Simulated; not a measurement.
Species: U+. Configuration: [Rn] 5f3 7s1 7p1 (not the ground configuration). Method: scalar-relativistic Kohn-Sham, MS2 meta-GGA, spin-polarised, spherical densities, finite nucleus; open shells are filled with parallel spins first (spin-orbit coupling, left out, can overturn this in heavy ions); meta-GGA in the generalised Kohn-Sham scheme; Fermi nuclear charge, rms radius 5.8571 fm; computed with a radial shooting solver on a logarithmic mesh with Libxc functionals.

Normalised radial functions P(r) = r R(r), r in bohr:

```
   r/bohr * 6d up, o 7p up (the largest magnitude, 0.654, reaches the edge; | marks zero, & curves that meet)
  0.00089                             &
 0.001226                             &
 0.001701                             &
 0.002343                             &
 0.003253                             &
 0.004479                             &
 0.006218                             *o
 0.008563                             *o
  0.01189                             *o
  0.01637                             * o
  0.02254                             |*o
   0.0313                             | &
   0.0431                             | o*
  0.05983                             o    *
  0.08239                           o |     *
   0.1144                          o  |   *
   0.1575                            o*
   0.2187                       *     |  o
   0.3011                      *      |   o
    0.418                           o *
   0.5756                      o      |         *
   0.7991                           o |          *
      1.1                            *|       o
    1.528           *                 |          o
    2.104  *                          |o
     2.92     *         o             |
    4.022      o      *               |
    5.583           o          *      |
    7.689                     o     * |
    10.67                           o *
     14.7                             &
```

6d up (empty): eigenvalue -10.225 eV, 3 radial nodes at r = 0.155, 0.415, 1.07 bohr, <r> = 2.82 bohr, 90 % of the charge inside 4.27 bohr. 7p up: eigenvalue -6.822 eV, 5 radial nodes at r = 0.0595, 0.169, 0.388, 0.866, 2.15 bohr, <r> = 4.66 bohr, 90 % of the charge inside 6.64 bohr.

Timing: the run behind this needed 0.36 s on one thread (processor not recorded).
